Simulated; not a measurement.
Reactions of C2H9BOSi, SMILES `BC(O)[SiH2]C`.

Isolated molecules relaxed with PBE0-D4/def2-TZVP; ΔE leaves out vibrations. CBS: MP2 limit from def2 TZ/QZ plus the TZ coupled-cluster correction, frozen cores. Functionals use def2-TZVPP. def2 core potentials past Kr. For Mg, Sn outer-core shells are correlated without core-valence functions, which leaves a few kJ/mol of doubt a bond. Scalar relativity is left out up to krypton. Each species was taken in one conformer, which may not be the lowest. Close contacts that the SMILES don't draw, and that count in the energies: O···B 1.68 Å in `BCO`.

```tsv
reaction	ωB97X-V (kcal/mol)	MP2/CBS(def2) (kcal/mol)	B2PLYP (kcal/mol)	PBE0-D4 (kcal/mol)
`BC(O)[SiH2]C` + `C#CSS` → `C#CSS[SiH2]C` + `BCO`	-14.1	-17.1	-14.4	-14.6
`BC(O)[SiH2]C` + `[NH2][ZnH]` → `C[SiH2][NH][ZnH]` + `BCO`	-15.2	-16.6	-15.7	-14.0
`BC(O)[SiH2]C` + `CBS` → `CBS[SiH2]C` + `BCO`	-12.7	-15.1	-12.6	-12.8
`BC(O)[SiH2]C` + `[OH][Mg][SH]` → `C[S][Mg][OH]` + `BC(O)[SiH3]`	18.7	19.1	18.3	18.4
`BC(O)[SiH2]C` + `OB(O)S` → `C[SiH2]SB(O)O` + `BCO`	-16.4	-18.5	-16.0	-16.3
`BC(O)[SiH2]C` + `O[SiH2]F` → `C[SiH2]O[SiH2]F` + `BCO`	-26.2	-27.0	-27.1	-23.8
`BC(O)[SiH2]C` + `C[NH][SnH2][OH]` → `C[N](C)[SnH2][OH]` + `BC(O)[SiH3]`	17.6	18.3	18.0	17.7
```

**Question.** Give the CCSD(T)/CBS values in the same order. (Best estimate.)

**Answer.** Computed: -14.9, -15.6, -13.2, 18.8, -16.5, -26.2, 17.7 kcal/mol.

Largest T1 diagnostic: 0.016, for `[NH2][ZnH]`.

Wall times of runs on species here (5 to 14 atoms): PBE0-D4/def2-TZVPP single point (17 runs), 1 to 6 s each on 2 to 4 threads, plus one NVIDIA H100 GPU for 3 of the runs; PBE0-D4/def2-TZVP vibrational analysis (12 runs), 24 s to 4.7 min each on 2 to 4 threads. They ran on various AMD EPYC, Arm Neoverse and Intel Xeon processors (where recorded). Some hosts and some GPUs were shared, and the program was a development build.
